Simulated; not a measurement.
C3HF4, SMILES `F/[C]=C(\F)C(F)F` radical, charge 0, multiplicity 2.

Task: Give a relaxed structure at PBE0-D4/def2-TZVP. (Estimate.)

Result: The calculation gave: 
```xyz
8

F     0.598    1.901   -1.886
C    -0.019    1.037   -1.154
C     0.415    0.266   -0.182
F     1.692    0.274    0.225
C    -0.441   -0.704    0.562
F    -0.540   -0.332    1.861
F    -1.681   -0.724    0.034
H    -0.024   -1.717    0.540
```

Wall-clock time of a run on this molecule: PBE0-D4/def2-TZVP vibrational analysis, 4.9 min. It ran on one NVIDIA H100 GPU, with 3 threads (processor not recorded). Shared GPU; development build.
